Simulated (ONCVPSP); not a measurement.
Which change was made? (Ra, ONCV)

```
Element                 : radium (Ra)
Generator               : ONCVPSP 4.0.1
Type                    : optimised norm-conserving Vanderbilt (ONCV)
Functional              : PBEsol
Relativity              : scalar-relativistic
Frozen core             : [Xe] 4f14 5d10
Valence charge          : 10
Reference configuration : 6s2 6p6 7s2
Partial waves           : 6s+7s: rc 2.55 bohr, ncon 3, nbas 7, qcut 3.6 1/bohr, 2 projectors; 6p: rc 3.50 bohr, ncon 5, nbas 8, qcut 4.6 1/bohr, 3 projectors, debl 2.1 Ha; d scattering state at 0.2 Ha: rc 2.55 bohr, ncon 4, nbas 8, qcut 3.8 1/bohr, local
Local potential         : the d channel
Core correction         : Teter function, fcfact 5.5, rcfact 1.3
```

In the d channel the program set the typed energies aside and used 0.050 Ha.

Cutoffs, loose and tight: the cutoffs (Ha) at which the residual kinetic energy of the hardest occupied pseudo-wave falls to 1 and 0.1 mHa per electron. They do not see the model core or the augmentation charge, which bear on the density cutoff. Test errors are all-electron minus pseudo excitation energies from the reference, over the configurations 6s2 6p6 7s1; 6s2 6p6 7s0; 6s2 6p6 7s1.5; 6s2 6p6 6d1 7s0; variants that change the core or the reference have their own tests.

The base gives: outcome: generated, projector energies reset by the program; cutoff, loose: 5.0 Ha; cutoff, tight: 7.6 Ha; bound ghosts: none; GHOST(+) flags above zero: none; largest test error (meV): -16.

(1) After one change the result is: outcome: generated, projector energies reset by the program; cutoff, loose: 9.1 Ha; cutoff, tight: 11 Ha; bound ghosts: none; GHOST(+) flags above zero: s; largest test error (meV): -9.7. Which change was it?
A. s: qcut 4
B. s: qcut 5.4
C. s: qcut 4.8
D. s: qcut 2.8

## Answers

(1) B. The others give: s: qcut 4 → outcome: generated, projector energies reset by the program; cutoff, loose: 5.9 Ha; cutoff, tight: 7.2 Ha; bound ghosts: none; GHOST(+) flags above zero: none; largest test error (meV): -15 | s: qcut 2.8 → outcome: generated, projector energies reset by the program; cutoff, loose: 4.1 Ha; cutoff, tight: 22 Ha; bound ghosts: none; GHOST(+) flags above zero: none; largest test error (meV): -19 | s: qcut 4.8 → outcome: generated, projector energies reset by the program; cutoff, loose: 7.7 Ha; cutoff, tight: 9.1 Ha; bound ghosts: none; GHOST(+) flags above zero: none; largest test error (meV): -12.

Run times: 5 timed runs behind this needed 6.9 to 7.5 s of wall time each (median 7.3 s), on one thread (processor not recorded).
